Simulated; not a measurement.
The numbers below are computed, except where a source is named.
Q: The mean radii <r> (bohr) of the occupied orbitals of an atom or ion are listed with their occupations. Level of theory: scalar-relativistic Kohn-Sham, PBEsol, spin-polarised, spherical densities, finite nucleus; Fermi nuclear charge, rms radius of each element as measured or else 0.836 A^(1/3) + 0.57 fm (a radial shooting solver on a logarithmic mesh with Libxc functionals).

| orbital | occ. | <r> |
|---|---|---|
| 1s up | 1 | 0.01181 |
| 1s down | 1 | 0.01181 |
| 2s up | 1 | 0.04943 |
| 2s down | 1 | 0.04943 |
| 2p up | 3 | 0.04739 |
| 2p down | 3 | 0.04739 |
| 3s up | 1 | 0.1261 |
| 3s down | 1 | 0.1261 |
| 3p up | 3 | 0.1316 |
| 3p down | 3 | 0.1315 |
| 3d up | 5 | 0.1196 |
| 3d down | 5 | 0.1196 |
| 4s up | 1 | 0.2491 |
| 4s down | 1 | 0.2490 |
| 4p up | 2 | 0.2633 |

Name the element and its charge. Open shells, if any, are filled with parallel spins first.

A: Z = 101, mendelevium, charge +69: Md69+ in [Ar] 3d10 4s2 4p2. The 1s radius gives Z: for a bare nucleus <r> = (2 gamma + 1)/(2Z) with gamma = sqrt(1 - (Z/c)^2), 0.01164 bohr for Z = 101, and screening makes it slightly larger (0.01181 here). The occupations add up to 32, and the charge is Z minus that.

Time and hardware: the run behind this took 0.17 s on one thread (processor not recorded).
